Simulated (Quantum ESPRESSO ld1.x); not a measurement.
Input (ld1.x (Quantum ESPRESSO 7.5)):

```
 &input
    atom='At',
    iswitch=1,
    rel=2,
    dft='RXC-VWN',
    config='[Hg] 6p4',
    rel_dist='average',
    verbosity='high',
    lsmall=.true.,
    prefix='ld1',
    max_out_wfc=37,
    file_charge='ld1.rho',
 /
```

Command: `OMP_NUM_THREADS=1 ld1.x < ld1.in > ld1.out`

It prints (banner and zero overlaps left out):

```
     Program LD1 v.7.5 starts

     --------------------------- All-electron run ----------------------------

     dirac relativistic calculation

     atomic number is 85.00
     dft =RXC-VWN   lsd =0 sic =0 latt =0  beta=0.20 tr2=1.0E-14
     Exchange-correlation= RXC-VWN
                           (   3   2   0   0   0   0   0)
     mesh =2131 r(mesh) =  99.22091 a.u. xmin = -8.00 dx = 0.00800
     1 Ry =  13.60569312 eV, c = 137.03599908

     n l j   nl                  e(Ry)          e(Ha)          e(eV)
     Spin orbit split results
     1 0 0.5 1S 1( 2.00)   -6986.117261469   -3493.058630734 -95050.9675808
     2 0 0.5 2S 1( 2.00)   -1267.222426790    -633.611213395 -17241.4394575
     2 1 0.5 2P 1( 2.00)   -1219.192110696    -609.596055348 -16587.9537161
     2 1 1.5 2P 1( 4.00)   -1030.813145443    -515.406572722 -14024.9273240
     3 0 0.5 3S 1( 2.00)    -309.829786791    -154.914893396  -4215.4489994
     3 1 0.5 3P 1( 2.00)    -288.009188434    -144.004594217  -3918.5646344
     3 1 1.5 3P 1( 4.00)    -245.490778020    -122.745389010  -3340.0721903
     4 0 0.5 4S 1( 2.00)     -73.412996302     -36.706498151   -998.8346989
     4 1 0.5 4P 1( 2.00)     -63.825286572     -31.912643286   -868.3872626
     4 1 1.5 4P 1( 4.00)     -53.181558628     -26.590779314   -723.5719665
     3 2 1.5 3D 1( 4.00)    -209.925440496    -104.962720248  -2856.1811221
     3 2 2.5 3D 1( 6.00)    -200.931475736    -100.465737868  -2733.8119976
     5 0 0.5 5S 1( 2.00)     -14.267138485      -7.133569243   -194.1143080
     5 1 0.5 5P 1( 2.00)     -10.826182486      -5.413091243   -147.2977166
     5 1 1.5 5P 1( 4.00)      -8.637957369      -4.318978684   -117.5253972
     4 2 1.5 4D 1( 4.00)     -37.611766752     -18.805883376   -511.7341562
     4 2 2.5 4D 1( 6.00)     -35.616318450     -17.808159225   -484.5846990
     6 0 0.5 6S 1( 2.00)      -2.053966935      -1.026983468    -27.9456438
     5 2 1.5 5D 1( 4.00)      -3.742206435      -1.871103218    -50.9153124
     5 2 2.5 5D 1( 6.00)      -3.453269778      -1.726634889    -46.9841289
     4 3 2.5 4F 1( 6.00)     -15.228168998      -7.614084499   -207.1897942
     4 3 3.5 4F 1( 8.00)     -14.751227386      -7.375613693   -200.7006730
     6 1 0.5 6P 1( 1.33)      -1.261245658      -0.630622829    -17.1601214
     6 1 1.5 6P 1( 2.67)      -1.012178343      -0.506089171    -13.7713879
     Averaged results
     1 0     1S 1( 2.00)   -6986.117261469   -3493.058630734 -95050.9675808
     2 0     2S 1( 2.00)   -1267.222426790    -633.611213395 -17241.4394575
     2 1     2P 1( 6.00)   -1093.606133861    -546.803066930 -14879.2694547
     3 0     3S 1( 2.00)    -309.829786791    -154.914893396  -4215.4489994
     3 1     3P 1( 6.00)    -259.663581491    -129.831790746  -3532.9030050
     4 0     4S 1( 2.00)     -73.412996302     -36.706498151   -998.8346989
     4 1     4P 1( 6.00)     -56.729467943     -28.364733971   -771.8437319
     3 2     3D 1(10.00)    -204.529061640    -102.264530820  -2782.7596474
     5 0     5S 1( 2.00)     -14.267138485      -7.133569243   -194.1143080
     5 1     5P 1( 6.00)      -9.367365741      -4.683682871   -127.4495036
     4 2     4D 1(10.00)     -36.414497771     -18.207248885   -495.4444819
     6 0     6S 1( 2.00)      -2.053966935      -1.026983468    -27.9456438
     5 2     5D 1(10.00)      -3.568844441      -1.784422221    -48.5566023
     4 3     4F 1(14.00)     -14.955630934      -7.477815467   -203.4817249
     6 1     6P 1( 4.00)      -1.095200781      -0.547600390    -14.9009657

     final scf error:  6.3E-16 reached in  33 iterations

     Etot =  -45729.353139 Ry,  -22864.676570 Ha, -622179.545528 eV

     Ekin =   53777.546695 Ry,   26888.773347 Ha,  731680.797239 eV
     Encl = -116237.159261 Ry,  -58118.579630 Ha,-1581487.118387 eV
     Eh   =   17434.452394 Ry,    8717.226197 Ha,  237207.809046 eV
     Exc  =    -704.192968 Ry,    -352.096484 Ha,   -9581.033426 eV

     normalization and overlap integrals

     s(1S/1S) =  1.000000  <r> =   0.0154  <r2> =    0.0003  r(max) =   0.0093
     LC norm =  0.89455223 + SC norm =  0.10544777 =  1.00000000
     s(2S/2S) =  1.000000  <r> =   0.0638  <r2> =    0.0049  r(max) =   0.0547
     LC norm =  0.97550472 + SC norm =  0.02449528 =  1.00000000
     s(2P/2P) =  1.000000  <r> =   0.0522  <r2> =    0.0034  r(max) =   0.0403
     LC norm =  0.97541939 + SC norm =  0.02458061 =  1.00000000
     s(2P/2P) =  1.000000  <r> =   0.0614  <r2> =    0.0046  r(max) =   0.0477
     LC norm =  0.97858700 + SC norm =  0.02141300 =  1.00000000
     s(3S/3S) =  1.000000  <r> =   0.1659  <r2> =    0.0316  r(max) =   0.1546
     LC norm =  0.99169931 + SC norm =  0.00830069 =  1.00000000
     s(3P/3P) =  1.000000  <r> =   0.1565  <r2> =    0.0286  r(max) =   0.1439
     LC norm =  0.99174935 + SC norm =  0.00825065 =  1.00000000
     s(3P/3P) =  1.000000  <r> =   0.1733  <r2> =    0.0349  r(max) =   0.1597
     LC norm =  0.99267954 + SC norm =  0.00732046 =  1.00000000
     s(4S/4S) =  1.000000  <r> =   0.3643  <r2> =    0.1499  r(max) =   0.3442
     LC norm =  0.99708799 + SC norm =  0.00291201 =  1.00000000
     s(4P/4P) =  1.000000  <r> =   0.3643  <r2> =    0.1512  r(max) =   0.3414
     LC norm =  0.99718451 + SC norm =  0.00281549 =  1.00000000
     s(4P/4P) =  1.000000  <r> =   0.3993  <r2> =    0.1812  r(max) =   0.3728
     LC norm =  0.99754837 + SC norm =  0.00245163 =  1.00000000
     s(3D/3D) =  1.000000  <r> =   0.1500  <r2> =    0.0264  r(max) =   0.1236
     LC norm =  0.99277776 + SC norm =  0.00722224 =  1.00000000
     s(3D/3D) =  1.000000  <r> =   0.1551  <r2> =    0.0281  r(max) =   0.1276
     LC norm =  0.99302195 + SC norm =  0.00697805 =  1.00000000
     s(5S/5S) =  1.000000  <r> =   0.7905  <r2> =    0.6998  r(max) =   0.7359
     LC norm =  0.99916166 + SC norm =  0.00083834 =  1.00000000
     s(5P/5P) =  1.000000  <r> =   0.8357  <r2> =    0.7862  r(max) =   0.7659
     LC norm =  0.99925061 + SC norm =  0.00074939 =  1.00000000
     s(5P/5P) =  1.000000  <r> =   0.9217  <r2> =    0.9565  r(max) =   0.8431
     LC norm =  0.99936854 + SC norm =  0.00063146 =  1.00000000
     s(4D/4D) =  1.000000  <r> =   0.4006  <r2> =    0.1853  r(max) =   0.3640
     LC norm =  0.99774657 + SC norm =  0.00225343 =  1.00000000
     s(4D/4D) =  1.000000  <r> =   0.4116  <r2> =    0.1954  r(max) =   0.3728
     LC norm =  0.99783840 + SC norm =  0.00216160 =  1.00000000
     s(6S/6S) =  1.000000  <r> =   1.9244  <r2> =    4.1600  r(max) =   1.7046
     LC norm =  0.99984345 + SC norm =  0.00015655 =  1.00000000
     s(5D/5D) =  1.000000  <r> =   1.1018  <r2> =    1.3931  r(max) =   0.9506
     LC norm =  0.99955644 + SC norm =  0.00044356 =  1.00000000
     s(5D/5D) =  1.000000  <r> =   1.1388  <r2> =    1.4894  r(max) =   0.9815
     LC norm =  0.99958268 + SC norm =  0.00041732 =  1.00000000
     s(4F/4F) =  1.000000  <r> =   0.4150  <r2> =    0.2045  r(max) =   0.3254
     LC norm =  0.99818680 + SC norm =  0.00181320 =  1.00000000
     s(4F/4F) =  1.000000  <r> =   0.4208  <r2> =    0.2102  r(max) =   0.3307
     LC norm =  0.99822411 + SC norm =  0.00177589 =  1.00000000
     s(6P/6P) =  1.000000  <r> =   2.2676  <r2> =    5.8276  r(max) =   1.9530
     LC norm =  0.99988951 + SC norm =  0.00011049 =  1.00000000
     s(6P/6P) =  1.000000  <r> =   2.5631  <r2> =    7.4444  r(max) =   2.2020
     LC norm =  0.99991424 + SC norm =  0.00008576 =  1.00000000

     LC charge = 83.39315917 + SC charge =  0.60684083 = 84.00000000

     ------------------------ End of All-electron run ------------------------
```

Run on one thread of a shared host, so times are rough (Intel(R) Xeon(R) Processor @ 2.60GHz): 0.78 s of CPU time, 1.3 s wall, 33 iterations on 2131 mesh points.
